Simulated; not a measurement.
Results of a calculation; reference values are marked as such.
Fractional charge and spin in the 6p shell of francium: the spin-up occupation runs from 2 to 3 and the spin-down occupation from 2 to 3; the fullest corner is Fr+, [Hg] 6p(up 3, down 3). Code: a radial shooting solver on a logarithmic mesh with Libxc functionals. Model: scalar-relativistic Kohn-Sham, BLYP, spin-polarised, spherical densities, finite nucleus; Fermi nuclear charge, rms radius of each element as measured or else 0.836 A^(1/3) + 0.57 fm. Energy (eV) minus the two flat planes that join the four corners (they meet along the diagonal where the two added fractions sum to one electron); zero is where a piecewise linear energy would lie.

down \ up       2    2.25     2.5    2.75       3
2           0.000  -0.916  -1.217  -0.909   0.000
2.25       -0.916  -1.174  -0.826   0.120  -0.855
2.5        -1.217  -0.826   0.160  -0.777  -1.133
2.75       -0.909   0.120  -0.777  -1.096  -0.845
3           0.000  -0.855  -1.133  -0.845   0.000

Corners above the fullest one (they belong to Fr2+ and the next ion): (up 3, down 2) 21.698 eV, (up 2, down 3) 21.698 eV, (up 2, down 2) 53.445 eV. With half an added electron in each spin the energy lies 0.160 eV from the planes, and with half an added electron in spin up alone -1.217 eV. The planes are only a guide here: the flat-plane condition holds for ground states with one frontier orbital, while this shell is degenerate and averaged over m.

Run times: 15 timed runs behind this took 0.31 to 3.8 s of wall time each (median 0.32 s), on one thread (processor not recorded).
